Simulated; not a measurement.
Pa XXXIX, 53 electrons, occupied as [Kr] 4d10 4f7.

Calculated with a radial shooting solver on a logarithmic mesh with Libxc functionals: Dirac Kohn-Sham, PBE, spin-unpolarised, spherical densities, point nucleus; open shells are shared between the two j in proportion to 2j + 1.

Energy parts (eV):
total: -720944.11
kinetic: 883736.09
electron-nucleus: -1781643.64
Hartree: 188143.20
exchange-correlation: -11179.76

Orbitals (lengths in bohr, moments of r in powers of bohr; <r^-3> diverges for s and p1/2):
\begin{tabular}{lrrrr}
orbital & occ. & eigenvalue (eV) & <r^2> & <r^-3> \\ \hline
1s1/2 & 2 & -114244.3 & 0.0002695 & - \\
2s1/2 & 2 & -22416.71 & 0.003978 & - \\
2p1/2 & 2 & -21656.37 & 0.002749 & - \\
2p3/2 & 4 & -18026.85 & 0.003915 & 33970 \\
3s1/2 & 2 & -6691.386 & 0.02557 & - \\
3p1/2 & 2 & -6349.188 & 0.02300 & - \\
3p3/2 & 4 & -5508.634 & 0.02900 & 8469 \\
3d3/2 & 4 & -4970.096 & 0.02176 & 1503 \\
3d5/2 & 6 & -4798.342 & 0.02336 & 1165 \\
4s1/2 & 2 & -2648.880 & 0.1118 & - \\
4p1/2 & 2 & -2495.228 & 0.1105 & - \\
4p3/2 & 4 & -2255.017 & 0.1330 & 2480 \\
4d3/2 & 4 & -2012.420 & 0.1280 & 425.2 \\
4d5/2 & 6 & -1965.601 & 0.1345 & 323.5 \\
4f5/2 & 3 & -1658.146 & 0.1160 & 84.65 \\
4f7/2 & 4 & -1644.761 & 0.1186 & 79.79 \\
5s1/2 & 0 & -1382.883 & 0.3704 & - \\
5p1/2 & 0 & -1313.345 & 0.3807 & - \\
5p3/2 & 0 & -1225.175 & 0.4371 & 936.9 \\
\end{tabular}

The highest occupied level is 4f7/2 at -1644.8 eV. For comparison, the ionisation energy in NIST's Atomic Spectra Database is 1670 eV (theoretical). In exact Kohn-Sham theory the highest level is minus the ionisation energy, but local and semilocal functionals leave it too shallow, through self-interaction and a potential that decays too fast; potentials with the right tail come closer. Summed over all electrons, <r^2> = 3.588 bohr^2, which gives a Langevin (diamagnetic) susceptibility term of -2.84 x 10^-6 cm^3/mol. The density falls to 0.001 e/bohr^3 at r = 1.02 bohr.

Beside tabulated values, note that spin-unpolarised runs miss the spin-polarisation part of the exchange energy of open shells.

The calculation behind this needed 0.15 s (wall time) on one thread (processor not recorded).
